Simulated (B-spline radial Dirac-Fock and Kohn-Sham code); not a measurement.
The computed values come from a radial finite-basis atomic code: Dirac-Fock (average of configuration) total-energy differences with a finite nucleus, the Breit interaction including its frequency dependence, and self-energy and vacuum-polarisation corrections. Correlation energy is missing from these numbers.

Question: Identify the element and charge state from the binding energies below (tabulated ground configuration; the least bound level is included).

```
level  binding energy (eV)
    K              69830.1
   L1              15553.0
   L3              13850.9
   M1               6200.4
 M2,3               5820.2
```

Answer: Hf⁵⁷⁺: Z = 72 with 15 electrons, [Ne] 3s2 3p3. The hydrogen-like estimate √(E/Ry) = 71.6 for the K level lies 0.4 below Z (screening lowers it, relativity raises it); the outermost level, at 5820.2 eV, fixes the charge.

Question: An atom or ion in its tabulated ground configuration has these computed binding energies (the last is its least bound level). Which is it?

```csv
level,binding energy (eV)
1s,101812.9
2s,19315.4
2p1/2,18577.9
3d3/2,3789.9
4p1/2,1641.6
4p3/2,1470.3
5s,789.1
```

Answer: Fr²⁵⁺: Z = 87 with 62 electrons, [Kr] 4d10 4f14 5s2. The hydrogen-like estimate √(E/Ry) = 86.5 for the K level lies 0.5 below Z (screening lowers it, relativity raises it); the outermost level, at 789.1 eV, fixes the charge.

Question: An atom or ion in its tabulated ground configuration has these computed binding energies (the last is its least bound level). Which is it?

```
level  binding energy (eV)
2p3/2               4188.2
   3s               1002.0
3p1/2                869.8
3p3/2                822.9
3d3/2                591.7
4d5/2                83.84
   5s                53.40
```

Answer: Sb⁴⁺: Z = 51 with 47 electrons, [Kr] 4d10 5s1.
